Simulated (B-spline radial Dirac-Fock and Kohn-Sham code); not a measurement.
Model: Dirac-Fock energy differences between relaxed states, corrected for Breit and QED terms. Program: an atomic code on a B-spline grid. Free atoms and ions in their tabulated ground configurations, energies from the vacuum level.

Question: Order these levels by binding energy, lowest first.
A. At⁵⁺ 5d5/2
B. Cf⁷⁺ 5f
C. Cf⁺ 5d3/2
D. Bh⁶⁺ 6p3/2
E. Cd³⁺ 4p1/2
F. Am⁴⁺ 5d3/2

Answer: A (100.5 eV), B (111.5 eV), D (113.3 eV), E (120.9 eV), C (152.6 eV), F (173.9 eV).

Values without a named source are computed, but for edge energies of neutral atoms, which are taken from tables.
